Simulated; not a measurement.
Reactions of `[F][Ga]([Cl])[SeH]`.

Calculated with an electronic-structure code (gas phase, PBE0-D4/def2-TZVP geometries, no zero-point term in ΔE). CCSD(T)/CBS adds triple-zeta CCSD(T) − MP2 to the extrapolated MP2 energy (def2 sets, frozen cores). This one scheme is used for every species, atoms too. For atomizations the MP2-based limit and the directly extrapolated one differ by several kJ/mol either way, and by 10 to 25 for some Ge, Se and Sn compounds, so smaller differences from it don't rank the levels. Functionals use def2-TZVPP. No spin–orbit coupling; open shells (•) take unrestricted orbitals. Spin–orbit coupling would lower the free atoms: a little for Cl, F; clearly for Ga, Se. For Ga, Se outer-core shells are correlated without core-valence functions, so the limit isn't a true one: a few kJ/mol of doubt a bond, and 10 to 20 or more in all where bonds break to atoms. Scalar relativity is left out up to krypton. Each species was taken in one conformer, which may not be the lowest.

```json
{"reaction": "`[F][Ga]([Cl])[SeH]` + `B[NH][AlH2]` → `B[NH][AlH][SeH]` + `[F][GaH][Cl]`", "revPBE-D4 (kcal/mol)": "-6.0", "CCSD(T)/def2-SVP (kcal/mol)": "-4.7", "CCSD(T)/CBS(def2) (kcal/mol)": "-6.5"}
{"reaction": "`[F][Ga]([Cl])[SeH]` + `O[SiH](O)F` → `O[Si](O)(F)[SeH]` + `[F][GaH][Cl]`", "revPBE-D4 (kcal/mol)": "8.0", "CCSD(T)/def2-SVP (kcal/mol)": "12.7", "CCSD(T)/CBS(def2) (kcal/mol)": "10.1"}
{"reaction": "`[F][Ga]([Cl])[SeH]` + CH₃OH → `C[O][Ga]([F])[Cl]` + H₂Se", "revPBE-D4 (kcal/mol)": "14.3", "CCSD(T)/def2-SVP (kcal/mol)": "9.4", "CCSD(T)/CBS(def2) (kcal/mol)": "13.5"}
{"reaction": "`[F][Ga]([Cl])[SeH]` + H₂ → `[F][GaH][Cl]` + H₂Se", "revPBE-D4 (kcal/mol)": "19.7", "CCSD(T)/def2-SVP (kcal/mol)": "17.1", "CCSD(T)/CBS(def2) (kcal/mol)": "19.4"}
{"reaction": "`[F][Ga]([Cl])[SeH]` + `NBF` → `NB(F)[SeH]` + `[F][GaH][Cl]`", "revPBE-D4 (kcal/mol)": "10.9", "CCSD(T)/def2-SVP (kcal/mol)": "12.6", "CCSD(T)/CBS(def2) (kcal/mol)": "12.5"}
{"reaction": "`[F][Ga]([Cl])[SeH]` → Cl• + F• + Ga• + H• + Se•", "revPBE-D4 (kcal/mol)": "337.6", "CCSD(T)/def2-SVP (kcal/mol)": "322.0", "CCSD(T)/CBS(def2) (kcal/mol)": "348.7"}
{"reaction": "`[F][Ga]([Cl])[SeH]` + H₂ → `[F][GaH][SeH]` + HCl", "revPBE-D4 (kcal/mol)": "21.7", "CCSD(T)/def2-SVP (kcal/mol)": "22.1", "CCSD(T)/CBS(def2) (kcal/mol)": "21.6"}
{"reaction": "`[F][Ga]([Cl])[SeH]` + CH₃NH₂ → `C[NH][Ga]([F])[Cl]` + H₂Se", "revPBE-D4 (kcal/mol)": "15.6", "CCSD(T)/def2-SVP (kcal/mol)": "11.4", "CCSD(T)/CBS(def2) (kcal/mol)": "13.8"}
{"reaction": "`[F][Ga]([Cl])[SeH]` + CH₄ → `[CH3][Ga]([F])[SeH]` + HCl", "revPBE-D4 (kcal/mol)": "26.9", "CCSD(T)/def2-SVP (kcal/mol)": "30.3", "CCSD(T)/CBS(def2) (kcal/mol)": "26.6"}
{"reaction": "`[F][Ga]([Cl])[SeH]` + H–F → `[F][Ga]([F])[SeH]` + HCl", "revPBE-D4 (kcal/mol)": "8.3", "CCSD(T)/def2-SVP (kcal/mol)": "5.4", "CCSD(T)/CBS(def2) (kcal/mol)": "9.2"}
```

Largest T1 diagnostic: 0.014, for `C[O][Ga]([F])[Cl]`.

Wall times of runs on species here (2 to 9 atoms): revPBE-D4/def2-TZVPP single point (20 runs), 0.1 to 4.1 s each on 2 to 4 threads; PBE-D4/def2-TZVPP single point (20 runs), 0.1 to 5.5 s each on 2 to 4 threads; PBE0-D4/def2-TZVPP single point (20 runs), 0.05 to 5.5 s each on 2 to 4 threads; CCSD(T)/def2-TZVPP single point (20 runs), 0.1 s to 3.5 min each on 2 to 4 threads, plus one NVIDIA H100 GPU for 4 of the runs; PBE0-D4/def2-TZVP relaxation (20 runs), 0.15 to 92 s each on 2 to 4 threads, plus one NVIDIA H100 GPU for one of the runs; PBE0-D4/def2-TZVP vibrational analysis (20 runs), 0.15 s to 2.6 min each on 2 to 4 threads, plus one NVIDIA H100 GPU for one of the runs. They ran on various AMD EPYC, Arm Neoverse and Intel Xeon processors (where recorded). Some hosts and some GPUs were shared, so the times are rough. The program was a development build.
